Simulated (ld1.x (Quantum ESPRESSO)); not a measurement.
Building the PAW potential for hydrogen (PBE, scalar-relativistic).

H (Z = 1), PAW, made with ld1.x (Quantum ESPRESSO) 7.5 (PBE, scalar-relativistic). Core none, reference 1s1. Waves: 1s (bound): rcut 0.75, rcutus 0.95 bohr; 1s channel at 0.55 Ry: rcut 0.75, rcutus 0.95 bohr; 2p channel at 0.25 Ry: rcut 0.85, rcutus 1.00 bohr. Local part: all-electron potential smoothed inside 0.85 bohr (lloc = -1). Core correction: none. Augmentation charge: PSQ, radius 0.85 bohr.

Question: Does the generator finish with these settings?

Answer: Yes, a potential is produced and its reference levels are reproduced.

Question: Estimate the cutoffs (Ry, on a coarse ladder) from which the occupation-weighted sum of valence levels, in a spherical-Bessel basis at the reference potential, stays within 10 and 1 mRy of its value at 400 Ry.

Answer: 21 Ry and 40 Ry.

Question: Does the potential have ghost states?

Answer: No extra level below or beside the all-electron valence levels (s, p, d, f tested).

Question: Is the overlap operator S = 1 + Σ q|β⟩⟨β| positive definite (Bessel basis up to 400 Ry)?

Answer: Yes: its lowest eigenvalue is 0.87 (p channel).

Timing: the run behind this needed 0.36 s of wall time on one thread (processor not recorded).
